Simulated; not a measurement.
A nudged elastic band was laid between two geometries of C$_{3}$H$_{9}$BO$_{3}$ (16 atoms, charge 0, multiplicity 1).

Computed with RKS PBE0/STO-3G.

```
movable images  : 7
climbing image  : yes
spring          : 5.0 eV/Å²
optimiser       : quadratic models (default)
start path      : through a guess of the saddle point
force threshold : 0.03 eV/Å
iteration limit : 41
end points      : relaxed
```

Image 0:

```xyz
16
Properties=species:S:1:pos:R:3
C 1.142 -1.103 2.037
B 1.700 -0.259 0.847
C 0.805 0.241 -0.350
O -0.573 -0.246 -0.259
C -1.338 0.336 -1.347
O -1.405 1.774 -1.093
O -2.637 -0.292 -1.353
H 1.099 -0.454 2.927
H 1.813 -1.931 2.299
H 0.134 -1.493 1.858
H 2.833 0.058 0.830
H 0.830 1.354 -0.370
H 1.274 -0.072 -1.311
H -0.891 0.118 -2.358
H -1.886 2.105 -1.929
H -2.924 -0.161 -0.382
```

Image 8:

```xyz
16
Properties=species:S:1:pos:R:3
C 1.408 -1.422 1.718
B 1.489 0.003 1.084
C 0.373 0.590 0.138
O -0.744 -0.346 -0.043
C -1.583 0.092 -1.144
O -0.739 0.184 -2.331
O -2.311 1.330 -0.926
H 1.198 -1.306 2.794
H 2.367 -1.952 1.653
H 0.615 -2.042 1.286
H 2.405 0.704 1.320
H 0.026 1.560 0.563
H 0.839 0.845 -0.839
H -2.376 -0.696 -1.228
H -1.428 0.412 -3.047
H -1.561 2.022 -0.953
```

What changes between the two ends?

No bond is made or broken. The dihedral C3–O4–C5–O6 goes from -66 to 57°.

What energy profile does the band end with?

The forces met the threshold. The highest image is number 3 of 0 to 8, 0.147 eV above the first end and 0.126 eV above the last; the last end lies 0.021 eV above the first. The order of the stationary point at the top wasn't checked. Limits of this set-up: minimal basis.

```
image  path coordinate (Å)  energy (eV)  dihedral C3–O4–C5–O6 (°)
    0                 0.00        0.000                       -66
    1                 1.02        0.019                       -60
    2                 2.04        0.083                       -40
    3                 3.06        0.147                        -3
    4                 3.76        0.115                        23
    5                 4.47        0.071                        40
    6                 5.18        0.046                        49
    7                 5.89        0.028                        55
    8                 6.60        0.021                        57
```

What is the geometry of the highest image?


```xyz
16
Properties=species:S:1:pos:R:3
C 1.245 -1.361 1.841
B 1.588 -0.079 1.016
C 0.658 0.489 -0.123
O -0.522 -0.356 -0.316
C -1.393 0.141 -1.376
O -0.874 1.394 -1.902
O -2.743 0.278 -0.861
H 0.869 -1.035 2.825
H 2.129 -1.978 2.042
H 0.464 -1.974 1.378
H 2.565 0.532 1.251
H 0.384 1.537 0.130
H 1.260 0.577 -1.055
H -1.486 -0.641 -2.183
H -1.582 1.616 -2.601
H -2.585 0.836 -0.021
```

The band took 23 iterations and roughly 15 core-minutes.

Time of the run: 23 min on 1 CPU thread of a shared host.
